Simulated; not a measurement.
The numbers below are computed, except where a source is named.
Effect of the nuclear size on the nobelium ion No2+, [Rn] 5f14. Level of theory: Dirac Kohn-Sham, BLYP, spin-unpolarised, spherical densities, finite nucleus; Fermi nuclear charge, rms radius 5.9 fm (a radial shooting solver on a logarithmic mesh with Libxc functionals). The rms radius is varied about that value; shifts are against it.

rms radius (fm)  total energy shift (eV)  density at nucleus (e/bohr^3)  1s1/2 shift (meV)  2s1/2 shift (meV)  5p1/2 shift (meV)  6s1/2 shift (meV)  6p1/2 shift (meV)  5f7/2 shift (meV)  7s1/2 (empty) shift (meV)
5.2264                              -209                      1.583e+07             -78100             -14700              -31.4              -55.4              -5.23               3.08                      -6.73
5.3975                              -157                      1.546e+07             -58500             -11000              -23.6              -41.4              -3.92               2.30                      -5.04
5.8989                                 0                       1.45e+07              0.000              0.000              0.000              0.000              0.000              0.000                      0.000
6.1879                              92.0                        1.4e+07              34300               6480               13.9               24.3               2.31              -1.35                       2.96
7.291                                454                      1.242e+07             169000              31900               68.8                120               11.4              -6.69                       14.6

Slopes of the eigenvalues against <r^2> in GHz/fm^2, as finite differences over the two radii next to the reference (eigenvalue slopes, not the field-shift constants of lines): 1s1/2 2450000, 2s1/2 462000, 5p1/2 988, 6s1/2 1740, 6p1/2 164, 5f7/2 -96.6, 7s1/2 (empty) 211.

Timing: 5 timed runs behind this took 0.21 to 0.24 s of wall time each (median 0.22 s), on one thread (processor not recorded).
